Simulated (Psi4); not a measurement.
Someone meant to run Psi4 with PBE0/6-31G* on CH₃ (SMILES [CH3]), doublet, geometry from GFN2-xTB.

The Psi4 input:
```
memory 2 GB

molecule mol {
0 2
  C     0.000000   -0.000000    0.000000
  H    -0.028276    1.067041   -0.007283
  H     0.938235   -0.509006    0.007484
  H    -0.909960   -0.558035   -0.000202
}

set basis 6-31g*
set reference uks
set docc [5, 1]

energy('pbe0')
print_variables()
```

What the program printed (banner, timings and long lists left out):

```
   => Loading Basis Set <=

    Name: 6-31G*
    Role: ORBITAL
    Keyword: BASIS

Traceback (most recent call last):
  File "psi4", line 375, in <module>
  File "<string>", line 26, in <module>
  File "site-packages/psi4/driver/driver.py", line 533, in energy
  File "site-packages/psi4/driver/procrouting/proc.py", line 2760, in run_scf
  File "site-packages/psi4/driver/procrouting/proc.py", line 1939, in scf_helper
  File "site-packages/psi4/driver/procrouting/proc.py", line 1442, in scf_wavefunction_factory

RuntimeError:
Fatal Error: Input DOCC array has the wrong dimensions
The most recent 5 function calls were:

psi::PsiException::PsiException(std::__cxx11::basic_string<char, std::char_traits<char>, std::allocator<char> >, char const*, int)

Printing out the relevant lines from the Psithon --> Python processed input file:
    ""","mol")
    core.IO.set_default_namespace("mol")
    core.set_global_option("BASIS", "6-31g*")
    core.set_global_option("REFERENCE", "uks")
    core.set_global_option("DOCC", [5, 1])
--> energy('pbe0')
    print_variables()

!----------------------------------------------------------------------------------!
!                                                                                  !
! Fatal Error: Input DOCC array has the wrong dimensions                           !
! The most recent 5 function calls were:                                           !
! psi::PsiException::PsiException(std::__cxx11::basic_string<char,                 !
!     std::char_traits<char>, std::allocator<char> >, char const*, int)            !
!                                                                                  !
!----------------------------------------------------------------------------------!
```

Q: Why isn't this the intended calculation, and what should change?

A: docc doesn't fit the electrons and irreps. The program stops before any SCF cycle: `Fatal Error: Input DOCC array has the wrong dimensions`. Mend: drop docc.
```diff
 set reference uks
-set docc [5, 1]
```
The mended run converges to -39.78000 Eh.
